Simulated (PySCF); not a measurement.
**Mayer bond orders and bond lengths**

Species: C₆H₈N₃ (charge +1).
Atom-mapped SMILES: `[CH3:1][n:2]1[c:3]([C:4]#[N:5])[cH:6][cH:7][n+:8]1[CH3:9]` (hydrogens: H10, H11, H12 on C1; H13 on C6; H14 on C7; H15, H16, H17 on C9)

Structure used (GFN2-xTB), in Å, numbered top down from 1:
```xyz
17
C6H8N3 angstrom
C     -0.0152   -1.6853   -0.5437
N      0.2528   -0.3309   -0.1581
C      1.4310    0.3213   -0.1800
C      2.6311   -0.2835   -0.6128
N      3.6021   -0.7740   -0.9631
C      1.2186    1.6201    0.2824
C     -0.1312    1.6880    0.5715
N     -0.6890    0.5040    0.2987
C     -2.0599    0.1145    0.4437
H      0.9132   -2.1477   -0.8768
H     -0.4083   -2.2572    0.2992
H     -0.7365   -1.7191   -1.3627
H      1.9529    2.3926    0.3873
H     -0.7020    2.5129    0.9512
H     -2.4838   -0.1788   -0.5188
H     -2.6287    0.9565    0.8323
H     -2.1541   -0.7214    1.1397
```

Bond orders from the PBE0/pcSseg-1 density (PySCF). Geometry: GFN2-xTB; no solvent, vibrations or thermal averaging.

Where do the orders between heavy atoms depart from those drawn in the SMILES?

The largest departure is 0.422, at N2–C3 (drawn aromatic, 1.078), counting aromatic bonds as 1.5. The bonds drawn aromatic range from 1.08 to 1.43.

Give the Mayer order of every bond between heavy atoms, beside its length.

```tsv
bond	drawn as	length (Å)	Mayer order
C1–N2	single	1.433	0.916
N2–C3	aromatic	1.347	1.078
C3–C4	single	1.412	1.001
C4–N5	triple	1.143	2.943
C3–C6	aromatic	1.395	1.288
C6–C7	aromatic	1.382	1.431
C7–N8	aromatic	1.337	1.227
N8–C9	single	1.432	0.899
N8–N2	aromatic	1.339	1.151
```

Bonds between the same two heavy elements. C–N: lowest N8–C9 (0.899, 1.432 Å), highest C4–N5 (2.943, 1.143 Å). C–C: lowest C3–C4 (1.001, 1.412 Å), highest C6–C7 (1.431, 1.382 Å).

And the bonds to hydrogen?

C–H: 0.92 to 0.99 (8 bonds).

Sum the orders of all bonds at each heavy atom with more than one neighbour and set the sums beside the valence in the SMILES.

C1 3.711 (drawn 4), N2 3.145 (drawn 3), C3 3.367 (drawn 4), C4 3.944 (drawn 4), C6 3.705 (drawn 4), C7 3.612 (drawn 4), N8 3.277 (drawn 4), C9 3.707 (drawn 4). Orders between atoms that aren't bonded are not in these sums.

Mayer orders depend on the basis set.

Time and hardware: the PBE0/pcSseg-1 NMR shielding run behind this (17 atoms in its input) took 35 s (wall time) on one thread of Arm Neoverse V1, with a peak memory of 0.91 GiB. The host was shared with other jobs.
